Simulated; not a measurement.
Results of a calculation; reference values are marked as such.
Minus the highest occupied eigenvalue as an estimate of the ionisation energy, Cf60+ to Cf79+. The LB94 potential has the -1/r tail that LDA and GGA lack but no energy functional. Code: a radial shooting solver on a logarithmic mesh with Libxc functionals. Model: non-relativistic Kohn-Sham, LB94 model potential, spin-polarised, spherical densities, point nucleus; open shells are filled with parallel spins first (spin-orbit coupling, left out, can overturn this in heavy ions); relativity is left out, which matters for an element this heavy.

species      configuration     HOMO  -e(HOMO) (eV)  <r> (bohr)  IE, NIST (eV)    kind
Cf60+             [Kr] 4d2    4d up         3836.1       0.283           3915  theory
Cf61+             [Kr] 4d1    4d up         3917.7       0.282           3998  theory
Cf62+                 [Kr]       4p         4227.5       0.295           4329  theory
Cf63+    [Ar] 3d10 4s2 4p5  4p down         4306.2       0.294           4407  theory
Cf64+    [Ar] 3d10 4s2 4p4  4p down         4385.3       0.292           4494  theory
Cf65+    [Ar] 3d10 4s2 4p3    4p up         4472.6       0.292           4570  theory
Cf66+    [Ar] 3d10 4s2 4p2    4p up         4552.6       0.290           5100  theory
Cf67+    [Ar] 3d10 4s2 4p1    4p up         4633.0       0.289           5190  theory
Cf68+        [Ar] 3d10 4s2       4s         4838.3       0.294           5430  theory
Cf69+        [Ar] 3d10 4s1    4s up         4920.2       0.293           5520  theory
Cf70+            [Ar] 3d10       3d         8721.1       0.126           8730  theory
Cf71+             [Ar] 3d9  3d down         8901.4       0.126           8900  theory
Cf72+             [Ar] 3d8  3d down         9082.6       0.125           9090  theory
Cf73+             [Ar] 3d7  3d down         9264.7       0.124           9290  theory
Cf74+             [Ar] 3d6  3d down         9447.4       0.124           9480  theory
Cf75+             [Ar] 3d5    3d up         9670.6       0.123           9660  theory
Cf76+             [Ar] 3d4    3d up         9858.5       0.122          10140  theory
Cf77+             [Ar] 3d3    3d up        10047.3       0.122          10330  theory
Cf78+             [Ar] 3d2    3d up        10236.9       0.121          10550  theory
Cf79+             [Ar] 3d1    3d up        10427.1       0.121          10740  theory

Reference values: NIST Atomic Spectra Database (exp. = measured, semi-emp. = semi-empirical, theory = theoretical value adopted there). Relativity is left out here, which matters for elements this heavy. Open shells are spherical and high-spin; term and fine-structure splittings are not resolved. For the highly charged ions the gap to NIST does not measure LB94 alone. Relativity, which these runs lack, binds the s electron of Cf69+ more strongly by about 360 eV (Dirac minus Schroedinger energy of a one-electron ion with the same level; inner penetration adds to it), while NIST minus -e(HOMO) is 599.80 eV. Steps in the NIST column where removal passes from j = l + 1/2 to j = l - 1/2 have no counterpart in these runs.

Run times: 20 timed runs behind this took 0.13 to 0.19 s of wall time each (median 0.15 s), on one thread (processor not recorded).
